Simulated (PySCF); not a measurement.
A spin–spin coupling run with PySCF 2.14.0 with density-fitted response routines (density fitting, non-relativistic, gas phase) on [NiMe(CO)3]-, [C₄H₃NiO₃]-:

```
$ OMP_NUM_THREADS=1 python probes_run.py task.json out

{"job": {"kind": "j", "xc": "PBE", "basis": "pcJ-1"}, "charge": -1, "multiplicity": 1}
Ni     0.011934    -0.000815    -0.612604
C      0.012927    -0.028423     1.419174
H     -1.015550     0.004389     1.821347
H      0.560806     0.836193     1.834702
H      0.492893    -0.945070     1.806575
C      1.738006    -0.005404    -0.969719
O      2.890904    -0.008124    -1.087362
C     -0.844950     1.499746    -0.957369
O     -1.417504     2.499823    -1.078648
C     -0.869381    -1.476774    -0.997032
O     -1.462014    -2.461043    -1.148164
```

Hardware: 1 thread of an Arm Neoverse V2, shared host. The job also computes field gradients.

Q: How large is the calculation?

A: 80 electrons, 264 basis functions and 1058 auxiliary functions.

Q: How long does it take, and how much memory does it need?

A: 46 s of wall time, with 29 SCF cycles; peak memory 1.1 GiB. Times on a shared host scatter by some tens of per cent.

Q: And these other runs on the same molecule and hardware: GIAO shielding at B3LYP/pcSseg-1 (pcSseg-2 on Ni); GIAO shielding at PBE/pcSseg-1 (pcSseg-2 on Ni); GIAO shielding at PBE0/pcSseg-1 (pcSseg-2 on Ni)?

A: B3LYP/pcSseg-1 (pcSseg-2 on Ni): 207 functions, 33 s; PBE/pcSseg-1 (pcSseg-2 on Ni): 207 functions, 86 s; PBE0/pcSseg-1 (pcSseg-2 on Ni): 207 functions, 42 s.
